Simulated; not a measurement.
Reactions of C$_{2}$H$_{7}$B$_{2}$F, SMILES `BCB(C)F`.

Calculated with an electronic-structure code (gas phase, PBE0-D4/def2-TZVP geometries, no zero-point term in ΔE). CCSD(T)/CBS is the MP2 limit (def2-TZVPP, def2-QZVPP) plus CCSD(T) − MP2 in def2-TZVPP, frozen cores. This one scheme is used for every species. Functionals use def2-TZVPP. Triplets are unrestricted, without spin–orbit coupling. Each species was taken in one conformer, which may not be the lowest.

| reaction | CCSD/CBS(def2) (eV) | ωB97X-V (eV) |
| --- | --- | --- |
| `BCB(C)F` + CH₄ → `BCB(C)C` + H–F | 1.55 | 1.63 |
| `BCB(C)F` + `N[SiH]1CN1` → `BN[SiH]1CN1` + `CB(C)F` | -1.26 | -1.25 |
| `BCB(C)F` → `BB(C)F` + `[CH2]` (triplet) | 5.38 | 5.59 |
| `BCB(C)F` → `BCBF` + `[CH2]` (triplet) | 4.96 | 5.19 |

Give the CCSD(T)/CBS values in the same order. (Estimate.)

The program gave: 1.53, -1.26, 5.51, 5.08 eV.

Largest T1 diagnostic: 0.013, for `BCBF`.

Wall times of runs on species here: PBE0-D4/def2-TZVP vibrational analysis (7 runs), 1.2 to 83 s each. They ran on 2 to 4 threads of various AMD EPYC, Arm Neoverse and Intel Xeon processors (where recorded). Some shared hosts; development build.
